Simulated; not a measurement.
Input:

Input:
```yaml
crystal:
  periodic: [false, false, false]
  atoms:
    - {symbol: Sn, position_ang: [0.00434563, -0.00040758, 0.04862414]}
    - {symbol: H, position_ang: [-0.12919566, -1.28652501, -1.22463579]}
    - {symbol: H, position_ang: [-0.08808596, 1.30690401, -1.20657105]}
basis:
  gaussian:
    orbitals: def2-TZVPD
hamiltonian:
  xc: {name: LC-wPBE}
total_charge: -1
magnetization: {spin_polarized: true, initial_magnetization: 1}
output: {forces: true}
```

What final total energy does it print?

-215.52984 Eh (LC-wPBE/def2-TZVPD). The basis has 74 functions.
